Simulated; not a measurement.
Ts, configuration [Rn] 5f14 6d10 7s2 7p5 (a chosen configuration; the ground configuration is not known). All-electron calculation, scalar-relativistic Kohn-Sham, PW91, spin-polarised, spherical densities, point nucleus; open shells are filled with parallel spins first (spin-orbit coupling, left out, can overturn this in heavy ions). Program: a radial shooting solver on a logarithmic mesh with Libxc functionals.

Normalised radial functions P(r) = r R(r), r in bohr:

r,6d down,7s down
0.0005919,0.0000,0.0672
0.0009489,0.0000,0.0801
0.001533,0.0001,0.0914
0.002458,0.0004,0.0956
0.003973,0.0015,0.0839
0.00637,0.0048,0.0452
0.01029,0.0154,-0.0278
0.0165,0.0447,-0.1089
0.02667,0.1145,-0.1184
0.04276,0.2255,0.0281
0.0691,0.2691,0.1810
0.1108,0.0066,-0.0368
0.179,-0.3667,-0.2209
0.287,0.0335,0.2661
0.4638,0.5272,-0.0215
0.7496,-0.3775,-0.4314
1.202,-1.0139,0.5500
1.942,-0.5376,0.8201
3.114,-0.1043,0.2822
5.032,-0.0058,0.0266
8.067,-0.0001,0.0005

6d down: eigenvalue -31.027 eV, 3 radial nodes at r = 0.112, 0.281, 0.645 bohr, <r> = 1.35 bohr, 90 % of the charge inside 1.97 bohr. 7s down: eigenvalue -25.131 eV, 6 radial nodes at r = 0.00876, 0.0401, 0.106, 0.228, 0.458, 0.952 bohr, <r> = 1.85 bohr, 90 % of the charge inside 2.64 bohr.

The run behind this took 0.5 s of wall time on one thread (processor not recorded).
